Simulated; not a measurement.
Al V, configuration [He] 2s2 2p5. All-electron calculation, scalar-relativistic Kohn-Sham, r2SCAN, spin-polarised, spherical densities, finite nucleus; open shells are filled with parallel spins first; meta-GGA in the generalised Kohn-Sham scheme; Fermi nuclear charge, rms radius 3.061 fm. Program: a radial shooting solver on a logarithmic mesh with Libxc functionals.

Normalised radial functions P(r) = r R(r), r in bohr:

r	1s up	2p up
0.009437	0.7652	0.0063
0.01047	0.8373	0.0077
0.01153	0.9088	0.0092
0.01279	0.9916	0.0112
0.01408	1.0729	0.0135
0.01562	1.1664	0.0164
0.0172	1.2575	0.0197
0.01908	1.3610	0.0239
0.021	1.4607	0.0285
0.0233	1.5725	0.0346
0.02565	1.6785	0.0413
0.02846	1.7953	0.0498
0.03133	1.9036	0.0593
0.03477	2.0198	0.0713
0.03827	2.1244	0.0845
0.04246	2.2324	0.1013
0.04674	2.3250	0.1194
0.05186	2.4147	0.1423
0.05709	2.4850	0.1669
0.06335	2.5444	0.1976
0.06973	2.5808	0.2301
0.07737	2.5972	0.2704
0.08517	2.5885	0.3124
0.0945	2.5509	0.3636
0.104	2.4889	0.4162
0.1154	2.3914	0.4789
0.1271	2.2739	0.5420
0.141	2.1189	0.6155
0.1552	1.9531	0.6877
0.1722	1.7534	0.7696
0.1895	1.5562	0.8474
0.2103	1.3357	0.9319
0.2315	1.1329	1.0079
0.2569	0.9214	1.0855
0.2828	0.7407	1.1500
0.3138	0.5660	1.2090
0.3454	0.4270	1.2504
0.3832	0.3021	1.2776
0.4218	0.2106	1.2840
0.4681	0.1356	1.2690
0.5152	0.0859	1.2342
0.5717	0.0494	1.1740
0.6293	0.0279	1.0992
0.6983	0.0140	1.0002
0.7686	0.0069	0.8958
0.8529	0.0029	0.7735
0.9388	0.0012	0.6571
1.042	0.0004	0.5329
1.147	0.0001	0.4247
1.272	0.0000	0.3192
1.401	0.0000	0.2356
1.554	0.0000	0.1616
1.711	0.0000	0.1087
1.898	0.0000	0.0668
2.089	0.0000	0.0401

1s up: eigenvalue -1601.7 eV, 0 radial nodes, <r> = 0.120 bohr, 90 % of the charge inside 0.215 bohr. 2p up: eigenvalue -142.12 eV, 0 radial nodes, <r> = 0.562 bohr, 90 % of the charge inside 0.936 bohr.

Run time: the run behind this took 0.11 s (wall time) on one thread (processor not recorded).
